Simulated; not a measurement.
Reaction (redistribution): `C[S][Ge][SH]` + `FBS` → `[F][Ge][SH]` + `CSBS`

Computed with an electronic-structure code on PBE0-D4/def2-TZVP structures; ΔE is electronic, products minus reactants. CCSD(T)/CBS adds triple-zeta CCSD(T) − MP2 to the extrapolated MP2 energy (def2 sets, frozen cores). This one scheme is used for every species. DFT in def2-TZVPP. B3LYP here is the variant with VWN-RPA as its local correlation; programs differ in this. For Ge outer-core shells are correlated without core-valence functions, which leaves a few kJ/mol of doubt a bond. Scalar relativity is left out up to krypton. Each species was taken in one conformer, which may not be the lowest.

```csv
level,ΔE (kJ/mol),difference from CCSD(T)/CBS
PBE-D4,34.1,-5.1
r2SCAN-D4,36.0,-3.2
PBE0-D4,38.3,-0.9
B3LYP-D4,37.7,-1.5
ωB97X-V,30.0,-9.2
ωB97M-V,33.8,-5.4
B2PLYP,36.3,-2.9
PBE,32.6,-6.6
r2SCAN,35.8,-3.4
PBE0,37.0,-2.2
B3LYP,35.1,-4.1
HF/def2-TZVPP,43.1,3.9
MP2/def2-TZVPP,39.8,0.6
SCS-MP2/def2-TZVPP,37.2,-2.0
CCSD/def2-TZVPP,39.5,0.3
CCSD(T)/def2-TZVPP,39.6,0.4
HF/def2-QZVPP,41.0,1.8
MP2/def2-QZVPP,38.9,-0.3
SCS-MP2/def2-QZVPP,36.3,-2.9
HF/CBS(def2),40.8,1.6
MP2/CBS(def2),39.4,0.2
CCSD/CBS(def2),39.2,0.0
CCSD(T)/CBS,39.2,0
```

Largest T1 diagnostic among the species: 0.015.

In def2-TZVPP, CCSD(T) changes the Hartree–Fock value by −3.5 kJ/mol (the triples alone add +0.0 kJ/mol) and MP2 changes it by −3.3 kJ/mol. From PBE to PBE0 (25 % exact exchange), in def2-TZVPP and without D4, ΔE moves by +4.3 kJ/mol.

CCSD(T)/CBS has its own doubt, a few kJ/mol and more with outer-core shells, so smaller differences from it don't rank the levels.

Wall times of runs on species here (4 to 9 atoms): PBE-D4/def2-TZVPP single point (4 runs), 0.7 to 7.5 s each on 2 to 4 threads; CCSD(T)/def2-QZVPP single point (3 runs), 21 s to 3.1 min each on 2 to 4 threads, plus one NVIDIA H100 GPU for one of the runs. They ran on various AMD EPYC, Arm Neoverse and Intel Xeon processors (where recorded). Some hosts and some GPUs were shared, so the times are rough. The program was a development build.
